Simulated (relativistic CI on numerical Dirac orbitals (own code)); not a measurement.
# What each ingredient does to the levels of Fl IV

Base calculation: Dirac-Coulomb-Breit CI, orbitals from a KLI potential per configuration, a model potential for QED, valence Slater integrals scaled by 0.85, P86 correlation energy added to each configuration.

CI space (outside the closed core [Rn] 5f14): 6d10 7s, 6d9 7s2, 6d10 7p, 6d10 7d, 6d9 7s 7p, 6d9 7s 6f, 6d10 7f, 6d10 8s, 6d10 8p, 6d10 6f, 6d9 7s 8s, 6d9 7s 7d, 6d9 7s 8p, 6d10 9s, 6d10 8d, 6d10 9p, 6d10 5g, 6d9 7s 9s, 6d10 10s, 6d10 9d, 6d9 7s 8d, 6d10 8f, 6d9 7s 9p, 6d9 7s 5g. Double excitations out of closed p, d and f shells are left out; levels of such configurations are missing from the list, as are those of other unlisted configurations, and high levels can miss mixing partners.

The lowest level and the first level of each name with at least 55 % of one term (blank where a level has no safe partner in the second run):

| Level | Base (cm⁻¹) | Shift (cm⁻¹) |
| --- | --- | --- |
| 6d10 7s 2S_1/2 | 0.0 | 0.0 |
| 6d9 7s2 2D_5/2 | 23133.8 | -1800.4 |
| 6d9 7s2 2D_3/2 | 55551.2 | -1800.0 |
| 6d10 7p 2P°_1/2 | 83181.9 | -3166.4 |
| 6d9 7s 7p 4F°_3/2 | 125461.7 | -4622.0 |
| 6d9 7s 7p 4D°_1/2 | 141364.5 | -4612.4 |
| 6d9 7s 7p 4F°_9/2 | 151390.5 | -4627.9 |
| 6d9 7s 7p 4D°_7/2 | 158721.4 | -4625.1 |
| 6d9 7s 7p 2P°_1/2 | 164647.9 | -4647.0 |
| 6d9 7s 7p 2F°_7/2 | 171224.9 | -4643.9 |
| 6d9 7s 7p 4P°_1/2 | 184744.1 | -4631.5 |
| 6d10 8s 2S_1/2 | 208316.0 | -5362.9 |
| 6d9 7s 7p 2D°_3/2 | 209382.6 | -4647.2 |
| 6d10 7d 2D_3/2 | 220116.9 | -5539.5 |

Correlation outside the listed configurations is missing or only estimated: errors of thousands of cm⁻¹ between configurations and terms are usual at this charge. Rates and lifetimes follow the computed energies and can be off by large factors. The fine structure of a lone outer electron comes out too small, for d and f at times inverted, and misplaced configurations move strength between like terms.

Problem. One thing was changed in a second run, which moved the levels as shown. Which?
A. Breit term removed
B. configuration mixing switched off
C. QED terms removed
D. one mean potential for all configurations
E. valence Slater integrals scaled by 0.75
F. no correlation estimate

Solution. F. No correlation estimate. A correlation estimate moves all levels of a configuration together before mixing; mixed levels move by a weighted share.

LS names give the leading component of a level, which can be under half, so a name can repeat, a term be missing and a line seem to break the LS rules.

Of two timed runs behind this, the shorter took 4.4 s of wall time and the longer 4.5 s, on one thread of Arm Neoverse V1. The hosts were shared, so the times are rough.
